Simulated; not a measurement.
The aim was a calculation of C$_{4}$H$_{9}$LiO, charge +1, doublet, at a GFN2-xTB geometry (such geometries of metal compounds can be far from the true shape) (a state made from the parent by changing its charge; the spin is typed, not shown lowest) with WB97X/6-31G.

The program was given this input:
Input:
```yaml
crystal:
  periodic: [false, false, false]
  atoms:
    - {symbol: Li, position: [1.00275402, 1.90289940, 1.94010571]}
    - {symbol: O, position_ang: [0.42811941, 0.81981246, 0.84106518]}
    - {symbol: C, position_ang: [-0.07634044, -0.06171066, -0.00743218]}
    - {symbol: C, position_ang: [1.01719818, -1.15247791, -0.34195455]}
    - {symbol: C, position_ang: [-1.36757166, -0.71656562, 0.44818983]}
    - {symbol: C, position_ang: [-0.26881521, 0.62624137, -1.41888001]}
    - {symbol: H, position_ang: [0.63507046, -1.83349040, -1.09361338]}
    - {symbol: H, position_ang: [1.21378005, -1.68000699, 0.58880178]}
    - {symbol: H, position_ang: [1.93137196, -0.67982516, -0.68895318]}
    - {symbol: H, position_ang: [-1.20791031, -1.24093350, 1.39012098]}
    - {symbol: H, position_ang: [-1.73909090, -1.41960691, -0.29026196]}
    - {symbol: H, position_ang: [-2.12734785, 0.04276591, 0.63187034]}
    - {symbol: H, position_ang: [0.65988777, 1.08476246, -1.74564783]}
    - {symbol: H, position_ang: [-1.02408265, 1.39647012, -1.27974469]}
    - {symbol: H, position_ang: [-0.60172127, -0.11025644, -2.14094915]}
basis:
  gaussian:
    orbitals: 6-31G
hamiltonian:
  xc: {name: wB97X}
total_charge: 1
magnetization: {spin_polarized: true, initial_magnetization: 1}
```

The log (banner, timings and long lists left out):

```
Error: invalid value for `crystal.atoms`: an atom of a molecule in open space has symbol and position_ang alone
```

Task: Why isn't this the intended calculation, and what should change?

Result: position was typed without its unit. The program stops before any SCF cycle: `Error: invalid value for 'crystal.atoms': an atom of a molecule in open space has symbol and position_ang alone`. Mend: position_ang.
```diff
   atoms:
-    - {symbol: Li, position: [1.00275402, 1.90289940, 1.94010571]}
+    - {symbol: Li, position_ang: [1.00275402, 1.90289940, 1.94010571]}
```
The mended run converges to -240.22888 Eh.
